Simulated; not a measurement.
Reactions of `[OH][Al]([OH])[CH]1B[SiH2]1`.

Program: an electronic-structure code. Geometries: PBE0-D4/def2-TZVP. ΔE: electronic, gas phase. CBS: MP2 limit from def2 TZ/QZ plus the TZ coupled-cluster correction, frozen cores. This one scheme is used for every species. DFT in def2-TZVPP. One conformer a species, not always the lowest.

```
                                                                                      reaction  HF/CBS(def2) (kJ/mol)  PBE-D4 (kJ/mol)  MP2/CBS(def2) (kJ/mol)  ωB97M-V (kJ/mol)
                   `[OH][Al]([OH])[CH]1B[SiH2]1` + SiH₄ → `[OH][AlH][OH]` + `[SiH3]C1B[SiH2]1`                     26               49                      44                44
                     `[OH][Al]([OH])[CH]1B[SiH2]1` + H₂O → `[OH][Al]([OH])[OH]` + `B1C[SiH2]1`                    -94              -54                     -60               -63
                    `[OH][Al]([OH])[CH]1B[SiH2]1` + NH₃ → `[NH2][Al]([OH])[OH]` + `B1C[SiH2]1`                    -41               -6                     -12               -13
`[OH][Al]([OH])[CH]1B[SiH2]1` + `O[SiH2][SiH3]` → `O[SiH2][Al]([OH])[OH]` + `[SiH3]C1B[SiH2]1`                     23               44                      41                41
```

**Question.** Give the CCSD(T)/CBS values in the same order. (An estimate is asked.)

**Answer.** The calculation gave: 44, -61, -14, 40 kJ/mol.

Largest T1 diagnostic: 0.014, for `[SiH3]C1B[SiH2]1`.

Wall-clock times of runs on species here (3 to 12 atoms): PBE-D4/def2-TZVPP single point (11 runs), 0.25 to 4.8 s each; PBE0-D4/def2-TZVP vibrational analysis (10 runs), 0.8 s to 4.1 min each. They ran on 2 to 4 threads of various AMD EPYC, Arm Neoverse and Intel Xeon processors (where recorded). Some hosts were shared, and the program was a development build.
